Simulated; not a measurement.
Consider the ligand exchange at the Al–C bond: `C=[CH][AlH][NH2]` + `BO` → `B[O][AlH][NH2]` + `C=C`.

Gas-phase electronic energies from the program, PBE0-D4/def2-TZVP geometries. CBS: MP2 limit from def2 TZ/QZ plus the TZ coupled-cluster correction, frozen cores. This one scheme is used for every species. Functionals use def2-TZVPP. HSE06 is defined as in plane-wave codes. Each species was taken in one conformer, which may not be the lowest.

`C=[CH][AlH][NH2]`:

Cartesian coordinates in Å:
```
C -0.854 0.487 -1.508
C 0.354 -0.013 -1.243
Al 0.955 -0.443 0.555
N -0.126 -0.133 1.919
H -1.187 0.725 -2.517
H -1.583 0.687 -0.725
H 1.005 -0.175 -2.104
H 2.377 -1.065 0.876
H 0.111 -0.332 2.878
H -1.052 0.261 1.869
```

`BO`:

```xyz
5

B     0.350   -0.161    0.169
O    -0.402    0.755   -0.472
H     1.504    0.108    0.333
H    -0.133   -1.194    0.548
H    -1.320    0.491   -0.578
```

`B[O][AlH][NH2]`:

Cartesian coordinates in Å:
```
B 0.470 -1.706 1.258
O 0.066 -0.555 0.725
Al -0.446 0.912 0.068
N -0.137 1.209 -1.637
H -0.272 -2.656 1.259
H 1.575 -1.790 1.733
H -1.176 1.960 0.982
H 0.325 0.575 -2.268
H -0.405 2.051 -2.119
```

`C=C`:

Z-matrix (Å, degrees):
```
C
C 1 1.323
H 1 1.085 2 121.7
H 1 1.085 2 121.7 3 -180.0
H 2 1.085 1 121.7 3 -0.0
H 2 1.085 1 121.7 3 -180.0
```

```csv
species,HSE06-D4 energy (Eh)
`C=[CH][AlH][NH2]`,-376.78356
`BO`,-101.82360
`B[O][AlH][NH2]`,-400.14487
`C=C`,-78.50988
```

Task: Work out ΔE.

Result: ΔE = (-400.14487) + (-78.50988) − (-376.78356) − (-101.82360) = -0.04759 Eh = -124.9 kJ/mol. CCSD(T)/CBS gives -132.9 kJ/mol.

Largest T1 diagnostic among the species: 0.014.

Leaving LDA and LC-ωPBE aside and taking each functional with its dispersion term where it has one, the values, not all of them listed here, spread over 23.7 kJ/mol, from BHLYP-D4 to revPBE-D4. From BLYP to BHLYP (50 % exact exchange), in def2-TZVPP and without D4, ΔE moves by −9.5 kJ/mol. In def2-TZVPP, CCSD(T) changes the Hartree–Fock value by +19.4 kJ/mol (the triples alone add +3.6 kJ/mol) and MP2 changes it by +17.6 kJ/mol.

Wall-clock times of runs on species here (5 to 10 atoms): HSE06-D4/def2-TZVPP single point, 0.86 s; PBE-D4/def2-TZVPP single point (4 runs), 0.65 to 3.1 s each; PBE0-D4/def2-TZVPP single point (4 runs), 0.5 to 3.3 s each; LC-wPBE/def2-TZVPP single point (3 runs), 0.65 to 3.1 s each; PBE0-D4/def2-TZVP relaxation (4 runs), 2.9 to 83 s each; PBE0-D4/def2-TZVP vibrational analysis (4 runs), 12 s to 2.6 min each. They ran on 2 threads of AMD EPYC 7R13 or Arm Neoverse V1 (where recorded). Some hosts were shared, and the program was a development build.
